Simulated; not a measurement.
Reactions of `B[SiH2]N=C`.

Calculated with an electronic-structure code (gas phase, PBE0-D4/def2-TZVP geometries, no zero-point term in ΔE). CBS: MP2 limit from def2 TZ/QZ plus the TZ coupled-cluster correction, frozen cores. This one scheme is used for every species. Functionals use def2-TZVPP. B3LYP here is the variant with VWN-RPA as its local correlation; programs differ in this. For Br, Ga, Ge outer-core shells are correlated without core-valence functions, which leaves a few kJ/mol of doubt a bond. Scalar relativity is left out up to krypton. One conformer a species, not always the lowest. Close contacts that the SMILES don't draw, and that count in the energies: Br···B 2.40 Å in `B[SiH](Br)N=C`.

| reaction | B3LYP-D4 (kJ/mol) | CCSD/CBS(def2) (kJ/mol) | MP2/CBS(def2) (kJ/mol) | CCSD(T)/CBS(def2) (kJ/mol) |
| --- | --- | --- | --- | --- |
| `B[SiH2]N=C` + H–F → `C=N[SiH2]F` + BH₃ | -168 | -167 | -171 | -164 |
| `B[SiH2]N=C` + `C[SiH](F)CO` → `B[SiH2][SiH](C)F` + `C=NCO` | 46 | 50 | 55 | 47 |
| `B[SiH2]N=C` + `[NH2][GeH2][CH2]Cl` → `B[CH2][GeH2][NH2]` + `C=N[SiH2]Cl` | -226 | -230 | -245 | -231 |
| `B[SiH2]N=C` + CH₃SH → `B[SiH2]CS` + `C=N` | 46 | 41 | 42 | 40 |
| `B[SiH2]N=C` + `[Cl][Ga]([Br])[Br]` → `B[SiH](Br)N=C` + `[Cl][GaH][Br]` | 4 | 11 | -2 | 4 |
| `B[SiH2]N=C` + CH₃NH₂ → `C=N[SiH2]NC` + BH₃ | -79 | -80 | -90 | -80 |
| `B[SiH2]N=C` + `CC(C)(C)Cl` → `BC(C)(C)C` + `C=N[SiH2]Cl` | -161 | -164 | -174 | -163 |
| `B[SiH2]N=C` + `CCOC(=O)CC` → `B[SiH](C)N=C` + `CCC(=O)OC` | -33 | -33 | -36 | -33 |

Largest T1 diagnostic: 0.013, for `CCC(=O)OC`.

Wall-clock times of runs on species here (2 to 17 atoms): PBE0-D4/def2-TZVPP single point (23 runs), 0.15 to 8.5 s each on 2 to 4 threads, plus one NVIDIA H100 GPU for one of the runs; PBE0-D4/def2-TZVP vibrational analysis (17 runs), 1.2 s to 4.4 min each on 2 to 4 threads, plus one NVIDIA H100 GPU for 2 of the runs. They ran on various AMD EPYC, Arm Neoverse and Intel Xeon processors (where recorded). Some hosts and some GPUs were shared with other jobs. The program was a development build.
